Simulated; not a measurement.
Reaction (ligand exchange at the Si–C bond): `C[SiH2]CF` + `BN[SiH](C)C` → `BN([SiH2]C)[SiH](C)C` + `CF`

Program: an electronic-structure code. Geometries: PBE0-D4/def2-TZVP. ΔE: electronic, gas phase. CBS: MP2 limit from def2 TZ/QZ plus the TZ coupled-cluster correction, frozen cores. This one scheme is used for every species. Functionals use def2-TZVPP. Each species was taken in one conformer, which may not be the lowest.

`C[SiH2]CF`:

Cartesian coordinates in Å:
```
C -0.190 -0.090 -1.568
Si -0.724 -0.086 0.220
C 0.777 0.100 1.362
F 1.480 1.263 1.046
H -1.053 -0.150 -2.235
H 0.463 -0.940 -1.779
H 0.357 0.826 -1.799
H -1.669 1.032 0.486
H -1.388 -1.368 0.593
H 1.465 -0.747 1.258
H 0.481 0.159 2.415
```

`BN[SiH](C)C`:

Z-matrix (Å, degrees):
```
Si
N 1 1.756
C 1 1.860 2 109.9
C 1 1.867 2 109.5 3 123.1
H 1 1.492 2 107.4 3 -119.6
B 2 1.396 1 129.0 3 -5.2
H 2 1.012 1 115.2 3 175.1
H 3 1.092 1 111.4 2 62.6
H 3 1.093 1 109.4 2 -177.9
H 3 1.092 1 111.5 2 -58.2
H 4 1.093 1 110.8 2 176.3
H 4 1.093 1 111.3 2 56.6
H 4 1.093 1 110.8 2 -63.6
H 6 1.198 2 119.6 1 0.5
H 6 1.199 2 119.7 1 -179.5
```

`BN([SiH2]C)[SiH](C)C`:

```xyz
21

B     1.867    0.485   -1.272
N     0.635    0.241   -0.641
Si   -0.265    1.647   -0.093
C     0.480    2.371    1.452
Si    0.032   -1.392   -0.374
C    -1.467   -1.707   -1.438
C    -0.384   -1.614    1.434
H     2.235    1.621   -1.430
H     2.553   -0.424   -1.649
H    -0.307    2.658   -1.179
H    -1.661    1.200    0.184
H     1.509    2.686    1.267
H    -0.090    3.242    1.786
H     0.487    1.636    2.260
H     1.130   -2.318   -0.757
H    -2.280   -1.020   -1.191
H    -1.225   -1.581   -2.496
H    -1.833   -2.728   -1.294
H     0.492   -1.437    2.062
H    -0.732   -2.634    1.621
H    -1.177   -0.931    1.750
```

`CF`:

```xyz
5

C     0.001   -0.020   -0.058
F    -0.031    0.436    1.241
H    -1.010    0.004   -0.470
H     0.381   -1.044   -0.067
H     0.658    0.625   -0.646
```

| species | PBE-D4 energy (Eh) |
| --- | --- |
| `C[SiH2]CF` | -469.48222 |
| `BN[SiH](C)C` | -451.09800 |
| `BN([SiH2]C)[SiH](C)C` | -780.95356 |
| `CF` | -139.64862 |

(1) Work out ΔE.

Largest T1 diagnostic among the species: 0.011.

## Answers

(1) ΔE = (-780.95356) + (-139.64862) − (-469.48222) − (-451.09800) = -0.02196 Eh = -57.7 kJ/mol. CCSD(T)/CBS gives -70.2 kJ/mol.

At CCSD(T), def2-SVP lies +3.7 kJ/mol from the extrapolated value and def2-TZVPP −0.1 kJ/mol. From BLYP to BHLYP (50 % exact exchange), in def2-TZVPP and without D4, ΔE moves by −14.5 kJ/mol. In def2-TZVPP, CCSD(T) changes the Hartree–Fock value by −5.2 kJ/mol (the triples alone add −1.5 kJ/mol) and MP2 changes it by −11.0 kJ/mol.

Wall times of runs on species here (5 to 21 atoms): PBE-D4/def2-TZVPP single point (4 runs), 0.7 to 9.5 s each on 2 to 4 threads, plus one NVIDIA H100 GPU for one of the runs; CCSD(T)/def2-SVP single point (4 runs), 0.25 to 8 s each on 2 to 4 threads, plus one NVIDIA H100 GPU for one of the runs; PBE0-D4/def2-TZVP relaxation (4 runs), 4.2 to 52 s each on 2 to 4 threads, plus one NVIDIA H100 GPU for one of the runs; CCSD(T)/def2-TZVPP single point (4 runs), 1.5 s to 12 min each on 2 to 4 threads, plus one NVIDIA H100 GPU for one of the runs. They ran on various AMD EPYC and Arm Neoverse processors (where recorded). Some hosts and some GPUs were shared, so the times are rough. The program was a development build.
